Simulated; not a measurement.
Results of a calculation; reference values are marked as such.
Initial-state core-level shifts of the nobelium ion No+ when its valence configuration changes from [Rn] 5f14 7s1. Code: a radial shooting solver on a logarithmic mesh with Libxc functionals. Model: Dirac Kohn-Sham, PBEsol, spin-unpolarised, spherical densities, finite nucleus; open shells are shared between the two j in proportion to 2j + 1; Fermi nuclear charge, rms radius 5.9 fm (estimated from 0.836 A^(1/3) + 0.57 fm). Shifts are changes of the shell-averaged eigenvalues in eV (positive: less bound); the change of the density at the nucleus, which sets a Mossbauer isomer shift, is in e/bohr^3, on a base of 1.447e+07.

valence                2s       2p       3s       4s  density at nucleus
5f13 7s1 7p1       -8.965   -8.950   -9.259   -9.236                +337
5f13 6d1 7p1       -7.692   -7.676   -8.004   -7.983                -148
5f13 6d1.5 7p0.5   -6.290   -6.276   -6.615   -6.592                -159
5f13.5 6d0.5 7s1   -2.970   -2.963   -3.121   -3.113                +132
5f13 7s2           -7.194   -7.180   -7.499   -7.474                +753
5f14 7p1           -1.801   -1.800   -1.784   -1.788                -378
5f12 6d2 7s1      -12.142  -12.111  -12.856  -12.780                +572
5f14 6d1           +0.734   +0.734   +0.725   +0.726                -387
5f13 6d1 7s1       -5.979   -5.965   -6.300   -6.276                +272

Timing: 10 timed runs behind this took 0.22 to 0.26 s of wall time each (median 0.24 s), on one thread (processor not recorded).
